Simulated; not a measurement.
`FC[O][GaH][F]` and `N#COCF` differ in one atom or group.

PBE0-D4/def2-TZVP geometries, multiplicity 1. Each molecule was computed in one conformer, which needn't be the lowest. `FC[O][GaH][F]` holds a close contact that its SMILES doesn't draw: Ga···F 2.19 Å.

Scalar relativity is left out up to krypton.

```tsv
property	`FC[O][GaH][F]`
HOMO energy (B3LYP/def2-TZVPP) / eV	-8.18
size of the dipole moment (B3LYP/def2-TZVPP) / D	2.29
HOMO–LUMO gap (ωB97M-V/def2-TZVPP) / eV	11.95
LUMO energy (PBE0/def2-TZVPP) / eV	-0.56
HOMO–LUMO gap (PBE0/def2-TZVPP) / eV	7.85
HOMO–LUMO gap (PBE/def2-TZVPP) / eV	5.33
```

Problem. Give the same properties after the change, and the shifts. (An estimate is asked.)

Solution. The program gave:
```json
{"property": "HOMO energy (B3LYP/def2-TZVPP) / eV", "`N#COCF`": "-8.86", "shift": "-0.68"}
{"property": "size of the dipole moment (B3LYP/def2-TZVPP) / D", "`N#COCF`": "4.24", "shift": "1.95"}
{"property": "HOMO–LUMO gap (ωB97M-V/def2-TZVPP) / eV", "`N#COCF`": "13.74", "shift": "1.79"}
{"property": "LUMO energy (PBE0/def2-TZVPP) / eV", "`N#COCF`": "0.58", "shift": "1.14"}
{"property": "HOMO–LUMO gap (PBE0/def2-TZVPP) / eV", "`N#COCF`": "9.68", "shift": "1.83"}
{"property": "HOMO–LUMO gap (PBE/def2-TZVPP) / eV", "`N#COCF`": "7.23", "shift": "1.90"}
```

With PBE0 the HOMO falls by 0.69 eV and the LUMO rises by 1.14 eV, so the gap widens by about 1.83 eV. PBE moves the HOMO by -0.89 eV and ωB97M-V by -0.61 eV. Dipoles are sizes alone; their direction can turn.

Positive LUMOs are unbound, so they and the gaps depend on the basis.

B3LYP here is the variant with VWN-RPA as its local correlation; programs differ in this.

Wall-clock times of runs on species here (7 to 8 atoms): PBE0-D4/def2-TZVPP single point (2 runs), 1.6 to 1.8 s each on 2 to 4 threads; B97M-V/def2-TZVPP single point, 3.7 s on 4 threads; wB97M-V/def2-TZVPP single point (2 runs), 5.5 to 6 s each on 2 to 4 threads; PBE0-D4/def2-TZVP relaxation (2 runs), 23 to 35 s each on 2 to 4 threads; PBE0-D4/def2-TZVP vibrational analysis, 66 s on 4 threads. They ran on AMD EPYC 7R13 or Intel Xeon 6975P-C. The hosts were shared, and the program was a development build.
